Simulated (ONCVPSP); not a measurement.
**Zn (Z = 30): ONCV pseudisation with PBE, scalar-relativistic reference atom.**

The input file (ONCVPSP 4.0.1):

```
# ATOM AND REFERENCE CONFIGURATION
# atsym  z   nc   nv     iexc    psfile
  Zn 30.00    3    5        4      upf
#
#   n    l    f
    1    0    2.00
    2    0    2.00
    2    1    6.00
    3    0    2.00
    3    1    6.00
    3    2   10.00
    4    0    1.00
    4    1    1.00
#
# PSEUDOPOTENTIAL AND OPTIMIZATION
# lmax
    2
#
#   l,   rc,      ep,       ncon, nbas, qcut
    0    1.20    0.00    4    7    8.00
    1    1.00    0.00    4    7   11.60
    2    1.00    0.00    5   10   12.50
#
# LOCAL POTENTIAL
# lloc, lpopt,  rc(5),   dvloc0
    2    5    1.00    0.00
#
# VANDERBILT-KLEINMAN-BYLANDER PROJECTORs
# l, nproj, debl
    0    2    2.80
    1    2    2.10
    2    0    3.90
#
# MODEL CORE CHARGE
# icmod, fcfact, rcfact
    3    4.75    1.50
#
# LOG DERIVATIVE ANALYSIS
# epsh1, epsh2, depsh
   -6.00    5.00    0.04
#
# OUTPUT GRID
# rlmax, drl
    6.00    0.01
#
# TEST CONFIGURATIONS
# ncnf
    4
# nvcnf
#   n    l    f
    5
    3    0    2.00
    3    1    6.00
    3    2   10.00
    4    0    2.00
    4    1    0.00
#
    5
    3    0    2.00
    3    1    6.00
    3    2   10.00
    4    0    1.00
    4    1    0.00
#
    5
    3    0    2.00
    3    1    6.00
    3    2   10.00
    4    0    0.00
    4    1    0.00
#
    5
    3    0    2.00
    3    1    6.00
    3    2    8.00
    4    0    0.00
    4    1    0.00
#
```

Command:

```bash
oncvpsp.x < Zn.dat > Zn.out
```

The program printed (shortened: citation, most of the input echo, consistency checks and plot data are left out):

```
ONCVPSP  (Optimized Norm-Conservinng Vanderbilt PSeudopotential)
scalar-relativistic version 4.0.1

#   n    l    f        energy (Ha)
    1    0    2.00    -3.5014717E+02
    2    0    2.00    -4.2646294E+01
    2    1    6.00    -3.6976010E+01
    3    0    2.00    -4.8317274E+00
    3    1    6.00    -3.1477520E+00
    3    2   10.00    -4.5364362E-01
    4    0    1.00    -2.7200652E-01
    4    1    1.00    -7.7203441E-02

Reference configufation results
  iterations    35
  all-electron total energy (Ha)   -1.79583182D+03

Begin loop to  construct optimized pseudo wave functions
and semi-local pseudopoentials for all angular momenta

Calculating optimized projector #   1

 for l=   0

    Fraction of norm inside rc  0.960841
    Optimizing pswf for qcut=   8.01 a_B^-1,  ecut=  32.10 Ha
    Residual kinetic energy error=  1.17D-04 Ha

    Energy error per electron        Cutoff
         Ha          eV             Ha
         0.01000     0.27211       13.47
         0.00100     0.02721       17.34
         0.00010     0.00272       34.22
         0.00001     0.00027       86.86

Calculating optimized projector #   2

 for l=   0

    Fraction of norm inside rc  0.046557
    Optimizing pswf for qcut=   8.01 a_B^-1,  ecut=  32.10 Ha
    Residual kinetic energy error=  1.47D-04 Ha

    Energy error per electron        Cutoff
         Ha          eV             Ha
         0.01000     0.27211       10.27
         0.00100     0.02721       14.95
         0.00010     0.00272       34.77
         0.00001     0.00027      102.85

Calculating optimized projector #   1

 for l=   1

    Fraction of norm inside rc  0.849886
    Optimizing pswf for qcut=  11.59 a_B^-1,  ecut=  67.14 Ha
    Residual kinetic energy error=  6.45D-06 Ha

    Energy error per electron        Cutoff
         Ha          eV             Ha
         0.01000     0.27211       39.86
         0.00100     0.02721       50.16
         0.00010     0.00272       58.45
         0.00001     0.00027       65.64

Calculating optimized projector #   2

 for l=   1

    Fraction of norm inside rc  0.012061
    Optimizing pswf for qcut=  11.59 a_B^-1,  ecut=  67.14 Ha
    Residual kinetic energy error=  2.47D-07 Ha

    Energy error per electron        Cutoff
         Ha          eV             Ha
         0.01000     0.27211       22.51
         0.00100     0.02721       35.05
         0.00010     0.00272       45.96
         0.00001     0.00027       55.02

Calculating optimized projector #   1

 for l=   2

    Fraction of norm inside rc  0.678126
    Optimizing pswf for qcut=  12.50 a_B^-1,  ecut=  78.18 Ha
    Residual kinetic energy error=  2.95D-03 Ha

    Energy error per electron        Cutoff
         Ha          eV             Ha
         0.01000     0.27211       70.25
         0.00100     0.02721      154.92
         0.00010     0.00272      360.59
         0.00001     0.00027      399.95

Construct Vanderbilt / Kleinmman-Bylander projectors

B matrix Hermiticity error, ll=   0
   1   2    5.8079E-04

  Orthonormal projector coefficients  9.2974E+01  1.6077E+01

B matrix Hermiticity error, ll=   1
   1   2    2.3046E-04

  Orthonormal projector coefficients  1.0736E+01 -6.6188E+00

Model core correction analysis
  based on d2Exc/dn_idn_j

d2excae - all-electron derivatives

   -4.415994D-02   -4.102289D-02   -3.024267D-02   -2.011661D-03
   -6.988132D-04
   -4.102305D-02   -3.950728D-02   -2.986762D-02   -2.405285D-03
   -7.986731D-04
   -3.024301D-02   -2.986782D-02   -2.778299D-02   -6.735490D-03
   -2.557463D-03
   -2.011447D-03   -2.404878D-03   -6.734250D-03   -3.477902D-02
   -2.528900D-02
   -6.987942D-04   -7.985987D-04   -2.556288D-03   -2.528083D-02
   -3.070239D-02

d2excps - pseudofunction derivatives with no core correction

   -5.689880D-02   -4.198959D-02   -3.179286D-02   -3.041363D-03
   -8.009967D-04
   -4.199158D-02   -4.015872D-02   -3.283171D-02   -2.476622D-03
   -8.293438D-04
   -3.179359D-02   -3.283184D-02   -2.956917D-02   -6.714826D-03
   -2.606301D-03
   -3.041664D-03   -2.476215D-03   -6.713586D-03   -3.484572D-02
   -2.529226D-02
   -8.010340D-04   -8.292696D-04   -2.605123D-03   -2.528409D-02
   -3.070337D-02

rms 2nd derivative error    2.773513E-03

rmatch, rhocmatch    0.3363   89.3580

Teter function model core charge with specified parameters

d2excps - pseudofunction derivatives with core correction

   -3.848202D-02   -3.646505D-02   -2.957765D-02   -1.846839D-03
   -6.465705D-04
   -3.646499D-02   -3.712984D-02   -3.125995D-02   -2.130419D-03
   -7.442052D-04
   -2.957769D-02   -3.126005D-02   -2.863372D-02   -6.577213D-03
   -2.561108D-03
   -1.846606D-03   -2.130000D-03   -6.575972D-03   -3.476847D-02
   -2.528277D-02
   -6.465439D-04   -7.441280D-04   -2.559931D-03   -2.527459D-02
   -3.070106D-02

rms 2nd derivative error    1.846006E-03

Pseudoatom total energy -225.689109

Diagnostic tests using Vanderbilt-Kleinman-Bylander pseudopotentials
  1 or more projectors used as specified by nproj input data

   l    rcore       rmatch      e in        delta e   norm test  slope test

   0   1.2024657   1.2389752  -4.8317274   0.0000093   1.0002016   1.0001777
   0   1.2024657   1.2389752  -0.2720065   0.0000069   1.0000496   1.0000403

   1   1.0049241   1.0354358  -3.1477520  -0.0000317   1.0002752   1.0002981
   1   1.0049241   1.0354358  -0.0772034   0.0000052   1.0001058   1.0001050

   2   1.0049241   1.0354358  -0.4536436  -0.0000054   0.9999989   1.0000131

 Testing for bound ghosts
   n   l    E NL Schr. Eq   E Basis Diag.   E Cutoff

   1   0       -4.831718       -4.829290    131.65
   2   0       -0.272000       -0.121411    131.65

   2   1       -3.147784       -3.146353    220.92
   3   1       -0.077198        0.517872    220.92

 Testing for highly-localized positive-energy ghosts
       l    <radius>/rc     E Basis Diag.   E Cutoff

       0        0.471200       89.378112    131.65  WARNING - GHOST(+)

Test configuration 0

   n   l     f        eae           eps        diff
   1   0  2.0000 -350.14717402
   2   0  2.0000  -42.64629352
   2   1  6.0000  -36.97601048
   3   0  2.0000   -4.83172740   -4.83171805    9.34D-06
   3   1  6.0000   -3.14775197   -3.14778366   -3.17D-05
   3   2 10.0000   -0.45364362   -0.45364901   -5.38D-06
   4   0  1.0000   -0.27200652   -0.27199961    6.91D-06
   4   1  1.0000   -0.07720344   -0.07719827    5.17D-06

    Total energies and differences
      AE_ref= -1.79583182D+03  AE_tst= -1.79583182D+03  dif=  0.00D+00
      PS_ref= -2.25689109D+02  PS_tst= -2.25689109D+02  dif=  5.97D-13
      PSP excitation error= -5.97D-13

Test configuration 1

   n   l     f        eae           eps        diff
   1   0  2.0000 -350.06445616
   2   0  2.0000  -42.56792348
   2   1  6.0000  -36.89736575
   3   0  2.0000   -4.74920109   -4.74899566    2.05D-04
   3   1  6.0000   -3.06498485   -3.06505929   -7.44D-05
   3   2 10.0000   -0.37265387   -0.37260608    4.78D-05
   4   0  2.0000   -0.21971926   -0.21971841    8.50D-07

    Total energies and differences
      AE_ref= -1.79583182D+03  AE_tst= -1.79601874D+03  dif= -1.87D-01
      PS_ref= -2.25689109D+02  PS_tst= -2.25876066D+02  dif= -1.87D-01
      PSP excitation error=  2.88D-05

Test configuration 2

   n   l     f        eae           eps        diff
   1   0  2.0000 -350.42135238
   2   0  2.0000  -42.91734076
   2   1  6.0000  -37.24740084
   3   0  2.0000   -5.10449800   -5.10420491    2.93D-04
   3   1  6.0000   -3.42081080   -3.42067021    1.41D-04
   3   2 10.0000   -0.72618666   -0.72619747   -1.08D-05
   4   0  1.0000   -0.51441851   -0.51438856    2.99D-05

    Total energies and differences
      AE_ref= -1.79583182D+03  AE_tst= -1.79565534D+03  dif=  1.76D-01
      PS_ref= -2.25689109D+02  PS_tst= -2.25512619D+02  dif=  1.76D-01
      PSP excitation error= -1.69D-05

Test configuration 3

   n   l     f        eae           eps        diff
   1   0  2.0000 -350.83756540
   2   0  2.0000  -43.32207430
   2   1  6.0000  -37.65307431
   3   0  2.0000   -5.51656336   -5.51647223    9.11D-05
   3   1  6.0000   -3.83325218   -3.83296629    2.86D-04
   3   2 10.0000   -1.13393886   -1.13412386   -1.85D-04

    Total energies and differences
      AE_ref= -1.79583182D+03  AE_tst= -1.79497759D+03  dif=  8.54D-01
      PS_ref= -2.25689109D+02  PS_tst= -2.24834853D+02  dif=  8.54D-01
      PSP excitation error= -3.06D-05

Test configuration 4

psatom: WARNING lschvkbb convergence error n,l,iter=   3   1   3
ea(ii),et,emin,emax -7.719827E-02 -8.491810E-02 -8.491810E-02 -8.491810E-02
run_config: WARNING for fully non-local PS atom, stg. 1
 WARNING no output for configuration 5
```

The run took about 4.6 s on one core of a shared server CPU.
